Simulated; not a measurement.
Ideal-gas functions of `[AlH2][C]1(Cl)BO1` at 400 K and 1 bar, from a frequency run at PBE0-D4/def2-TZVP.

Molar mass 104.28 g/mol, point group C1 (symmetry number 1), electronic degeneracy 1, moments of inertia 126.234, 181.554, 279.865 u Å². Harmonic wavenumbers (cm⁻¹, unscaled): 86, 138, 176, 253, 356, 445, 501, 601, 659, 757, 785, 824, 921, 1081, 1441, 1939, 1961, 2764.

Use S(trans) = R[1.5 ln M + 2.5 ln T − 1.1517]; rotational temperatures θ = 24.2544 K / I; S(rot) = R[ln(√π/σ · √(T³/θAθBθC)) + 1.5]; for each mode x = 1.438777 ν̃/T, S = R[x/(eˣ − 1) − ln(1 − e⁻ˣ)] and H = RT x/(eˣ − 1); 1 cm⁻¹ = 0.0119627 kJ/mol; R = 8.31446 J/(mol·K).

Problem. By hand: the entropy, in J/(mol·K).

Solution. Translation 172.9. Rotation: θ = 0.1921, 0.1336, 0.0867 K, giving 117.3. Vibration, mode by mode: 18.10, 14.22, 12.25, 9.38, 6.80, 5.24, 4.46, 3.36, 2.85, 2.16, 1.99, 1.78, 1.35, 0.85, 0.29, 0.06, 0.06, 0.00, in all 85.2. Electronic 0.0. Sum 375.4 J/(mol·K).

Problem. By hand: H − E and G − E in kJ/mol, counted from the electronic energy.

Solution. Zero-point energy ½ × 15688 × 0.0119627 = 93.8; thermal vibration 18.3; translation, rotation and pV give 4 RT = 13.3. H − E = 125.4 kJ/mol, and G − E = 125.4 − 400 × 375.4/1000 = -24.8 kJ/mol.

Vibration gives 23 % of the entropy, 32.3 J/(mol·K) of it from the modes under 150 cm⁻¹: soft modes count most, and the harmonic formula is weakest for them. The sum counts one conformer and one mirror image; others add a mixing term.

Wall times of runs on this molecule (8 atoms): PBE0-D4/def2-TZVP relaxation, 72 s; PBE0-D4/def2-TZVP vibrational analysis, 3.3 min. They ran on 2 threads of Arm Neoverse V1. The hosts were shared, and the program was a development build.
